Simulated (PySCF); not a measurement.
Isomers of C7H14, one GFN2-xTB conformer each. Single-point energies are computed at PBE0/pcSseg-1 (PySCF, gas phase, no added dispersion term), electronic only.

**Question.** Rank them by PBE0/pcSseg-1 energy, lowest first (kJ/mol).
A. `[CH3:1][CH2:2][C@@H:3]1[CH2:4][CH2:5][C@H:6]1[CH3:7]` with C1–C2–C3–C4 -71°, C2–C3–C4–C5 -132°, C3–C4–C5–C6 12°, C4–C5–C6–C7 -132°, C2–C3–C6–C5 132°
B. `[CH3:1]/[CH:2]=[C:3](/[CH3:4])[CH2:5][CH2:6][CH3:7]` with C2–C3–C5–C6 -85°, C3–C5–C6–C7 180° ((Z)-3-methyl-2-hexene)
C. `[CH3:1][CH:2]([CH3:3])[CH:4]1[CH2:5][CH2:6][CH2:7]1` with C1–C2–C4–C5 171°, C2–C4–C5–C6 -133°, C4–C5–C6–C7 12°, C5–C6–C7–C4 -12°, C2–C4–C7–C6 133° (isopropylcyclobutane)
D. `[CH3:1][CH2:2][CH2:3][CH:4]1[CH2:5][CH2:6][CH2:7]1` with C1–C2–C3–C4 178°, C2–C3–C4–C5 176°, C3–C4–C5–C6 -132°, C4–C5–C6–C7 11°, C5–C6–C7–C4 -11°, C3–C4–C7–C6 131° (propylcyclobutane)
E. `[CH2:1]=[CH:2][CH2:3][CH2:4][CH2:5][CH2:6][CH3:7]` with C1–C2–C3–C4 118°, C2–C3–C4–C5 179°, C3–C4–C5–C6 180°, C4–C5–C6–C7 180° (1-heptene)
F. `[CH3:1][CH2:2][CH:3]1[CH2:4][CH2:5][CH2:6][CH2:7]1` with C1–C2–C3–C4 172°, C2–C3–C4–C5 155°, C3–C4–C5–C6 -42°, C4–C5–C6–C7 37°, C5–C6–C7–C3 -17°
G. `[CH3:1][CH2:2][CH2:3][CH2:4][CH:5]1[CH2:6][CH2:7]1` with C1–C2–C3–C4 180°, C2–C3–C4–C5 179°, C3–C4–C5–C6 -83°
H. `[CH3:1][CH:2]1[CH2:3][CH2:4][CH2:5][CH2:6][CH2:7]1` with C1–C2–C3–C4 180°, C2–C3–C4–C5 -58°, C3–C4–C5–C6 58°, C4–C5–C6–C7 -57°
I. `[CH3:1][C:2]([CH3:3])=[CH:4][CH:5]([CH3:6])[CH3:7]` with C2–C4–C5–C6 120°
J. `[CH2:1]=[CH:2][CH2:3][CH2:4][CH:5]([CH3:6])[CH3:7]` with C1–C2–C3–C4 -119°, C2–C3–C4–C5 175°, C3–C4–C5–C6 -174°

**Answer.** H (0.0), F (28.4), I (81.9), B (87.8), A (95.2), C (100.7), J (105.1), E (105.6), D (105.6), G (111.8).

As drawn, the highest has a three-membered ring, which the lowest lacks. Neighbours about 10 kJ/mol apart or less (CC(C)=CC(C)C and C/C=C(/C)CCC; C/C=C(/C)CCC and CC[C@@H]1CC[C@H]1C; CC[C@@H]1CC[C@H]1C and CC(C)C1CCC1; CC(C)C1CCC1 and C=CCCC(C)C; others) can change places with a better method, another conformer or zero-point energy. GFN2-xTB itself gives, in the same order: 0.0, 20.9, 111.2, 116.2, 75.9, 80.1, 138.6, 142.1, 86.1, 116.7. Both levels put the same isomer lowest; measured from each level's own lowest isomer, the values differ by up to 36.5 kJ/mol (C=CCCCCC: 142.1 against 105.6).

**Question.** Which frontier levels, dipoles and rotational constants go with these structures?

**Answer.** 
```
            SMILES  HOMO (eV, PBE0/pcSseg-1)  LUMO (eV)  dipole (D)        A, B, C (MHz)
         CC1CCCCC1                     -8.21       1.57        0.09     4258, 2216, 1616
         CCC1CCCC1                     -8.65       1.39        0.06     5464, 1684, 1415
      CC(C)=CC(C)C                     -6.68       0.88        0.37     4263, 1359, 1341
      C/C=C(/C)CCC                     -6.58       0.91        0.23     3275, 1664, 1205
CC[C@@H]1CC[C@H]1C                     -8.02       1.62        0.13     4376, 1744, 1387
       CC(C)C1CCC1                     -8.10       1.52        0.02     4660, 1836, 1429
        C=CCCC(C)C                     -7.33       0.58        0.42     6157, 1105, 1008
          C=CCCCCC                     -7.34       0.57        0.43  11685, 796.9, 787.7
         CCCC1CCC1                     -8.09       1.51        0.11     7294, 1227, 1135
         CCCCC1CC1                     -7.83       1.60        0.12   8679, 988.9, 949.0
```

Run times: 10 timed runs behind this (PBE0/pcSseg-1 NMR shielding; inputs of 21 atoms) needed 21 to 65 s of wall time each (median 28 s), on one thread of various Arm Neoverse processors (where recorded). Some hosts were shared, so the times are rough.
